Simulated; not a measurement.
## Worked example: ideal-gas entropy of CBr3F (tribromofluoromethane)

A singlet with charge 0, relaxed at PBE0-D4/def2-TZVP:

```xyz
5

F     1.1973   -0.7782    0.0798
C     0.0835   -0.0544    0.0055
Br   -0.9732   -0.3964    1.5868
Br   -0.8826   -0.5829   -1.5823
Br    0.5750    1.8120   -0.0897
```

Harmonic wavenumbers in cm⁻¹: 149, 149, 221, 312, 313, 410, 749, 749, 1116.

Masses in u: F 18.998, C 12.011, Br 79.904. Take T = 298.15 K, p = 1 bar, R = 8.3145 J/(mol K), kT/hc = 207.22 cm⁻¹, rigid rotor and harmonic oscillator.

Problem. Work out S° at 298 K.

Solution. 
1. Translation (Sackur–Tetrode): S = R[3/2 ln M + 5/2 ln T − 1.1517] with M = 270.721 gives 178.7 J/(mol K).
2. Rotation: principal moments 471.661, 471.818, 805.933 u Å² give A, B, C = 0.0357, 0.0357, 0.0209 cm⁻¹; the symmetry number is σ = 3; q = (√π/σ)√((kT/hc)³/ABC) = 341476; S = R(ln q + 3/2) = 118.4.
3. Vibration: with u = ν̃/207.22, each mode gives R[u/(eᵘ − 1) − ln(1 − e⁻ᵘ)]; the sum is 48.2, most from 149 cm⁻¹ (11.2), 149 cm⁻¹ (11.2), 221 cm⁻¹ (8.2).
4. Electronic: R ln 1 = 0.0, from the spin multiplicity alone.
5. Sum: 178.7 + 118.4 + 48.2 + 0.0 = 345.3 J/(mol K).

The tabulated value is 345.9 J/(mol K) (CRC Handbook of Chemistry and Physics): the model is off by -0.6.

Cost: the run behind this (5 atoms in its input) needed 9.3 min of wall time on one thread of Intel Xeon at 2.3 GHz. The command was `dft run in.yaml --threads 1 --pin off --max-ram 2610MiB --events-out events.jsonl --progress --plain --runs-dir runs`. The host was shared, and the program was a development build.
